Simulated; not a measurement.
Input (CCSD(T)/aug-cc-pVTZ):

Input:
```yaml
crystal:
  periodic: [false, false, false]
  atoms:
    - {symbol: B, position_ang: [-0.61802600, 0.41469115, 0.02416884]}
    - {symbol: F, position_ang: [0.52723220, -0.20936331, -0.00695393]}
    - {symbol: H, position_ang: [-1.65495985, -0.18918598, -0.05825890]}
basis:
  gaussian:
    orbitals: aug-cc-pVTZ
total_charge: -1
magnetization: {spin_polarized: false}
correlation: {method: ccsd_t, electrons: outside_noble_gas}
```

Output:

```
Functional definition: HF
integrals: 0.16 GiB planned
687 factors; integrals over basis functions are off by at most 1.1e-3 eV
mean field: 0.22 GiB planned
mean field evaluation 1: about -3388.6105 eV, gradient 4.1e1 eV
mean field evaluation 2: about -3388.5756 eV, gradient 4.1e1 eV
mean field evaluation 4: about -3392.8716 eV, gradient 4.0e0 eV
mean field evaluation 8: about -3392.9487 eV, gradient 2.2e-1 eV
mean field evaluation 16: about -3392.9517 eV, gradient 5.3e-6 eV
mean field evaluation 32: about -3385.6770 eV, gradient 1.2e1 eV
mean field -3392.95167164 eV, -124.6886741074 hartree, gradient 5.3e-6 eV, S^2 0.000000; 1 other end points of the search recorded, 0 dependent functions left out; unrestricted orbitals would lower it
2 core orbitals not correlated
reference -3392.95167164 eV, -124.6886741074 hartree; 6, 6 occupied and 107, 107 virtual orbitals, 687 factors
second order -10.13370331 eV of doubles, -0.00000000 eV of singles
coupled cluster: 0.36 GiB planned
cycle   1  -10.17792909 eV  change   -4.4e-2 eV  update   8.3e-2
cycle   2  -10.44374023 eV  change   -2.7e-1 eV  update   3.2e-2
cycle   3  -10.52210429 eV  change   -7.8e-2 eV  update   1.9e-2
cycle   4  -10.51025614 eV  change    1.2e-2 eV  update   6.7e-3
cycle   5  -10.50876520 eV  change    1.5e-3 eV  update   4.3e-3
cycle   6  -10.51252740 eV  change   -3.8e-3 eV  update   2.3e-3
cycle   7  -10.51229732 eV  change    2.3e-4 eV  update   1.5e-3
cycle   8  -10.51195468 eV  change    3.4e-4 eV  update   7.7e-4
cycle   9  -10.51240731 eV  change   -4.5e-4 eV  update   4.3e-4
cycle  10  -10.51224732 eV  change    1.6e-4 eV  update   1.9e-4
cycle  11  -10.51218621 eV  change    6.1e-5 eV  update   9.1e-5
cycle  12  -10.51226168 eV  change   -7.5e-5 eV  update   3.8e-5
cycle  13  -10.51226607 eV  change   -4.4e-6 eV  update   2.1e-5
cycle  14  -10.51227999 eV  change   -1.4e-5 eV  update   1.3e-5
cycle  15  -10.51228725 eV  change   -7.3e-6 eV  update   7.5e-6
perturbative correction -0.37522384 eV, -0.0137892216 hartree
Total energy: -3403.83918272 eV, -125.0887827600 hartree
```

This state (charge -1, singlet) is run at the relaxed geometry of the species with charge 0 and multiplicity 2.
